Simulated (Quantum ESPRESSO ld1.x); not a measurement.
The uranium ion U+, 91 electrons, occupied as [Rn] 5f3 7s2.

All-electron calculation, scalar-relativistic Kohn-Sham, PBEsol, spin-unpolarised, spherical densities, point nucleus. Program: ld1.x of Quantum ESPRESSO 7.5.

Energy parts (eV):
| part | energy |
|---|---|
| total | -761157.7 |
| kinetic | 896334.5 |
| electron-nucleus | -1927461.9 |
| Hartree | 282618.7 |
| exchange-correlation | -12649.0 |

Orbitals (lengths in bohr, moments of r in powers of bohr; r(max) is where P^2 peaks):
orbital,occ.,eigenvalue (eV),r(max)
1s,2,-116080.867,0.008114
2s,2,-21710.436,0.04827
2p,6,-18027.347,0.04128
3s,2,-5486.825,0.1367
3p,6,-4465.050,0.1395
3d,10,-3581.522,0.1140
4s,2,-1403.359,0.3043
4p,6,-1069.771,0.3255
4d,10,-735.068,0.3286
4f,14,-380.198,0.2854
5s,2,-317.651,0.6327
5p,6,-214.528,0.7036
5d,10,-106.351,0.7966
6s,2,-55.375,1.348
6p,6,-30.587,1.610
5f,3,-10.711,1.061
7s,2,-9.966,3.292

The highest occupied level is 7s at -9.966 eV. The density falls to 0.001 e/bohr^3 at r = 4.97 bohr. Summed over all electrons, <r^2> = 83.57 bohr^2, which gives a Langevin (diamagnetic) susceptibility term of -66.2 x 10^-6 cm^3/mol.

Time and hardware: the calculation behind this took 0.78 s on one thread (processor not recorded).
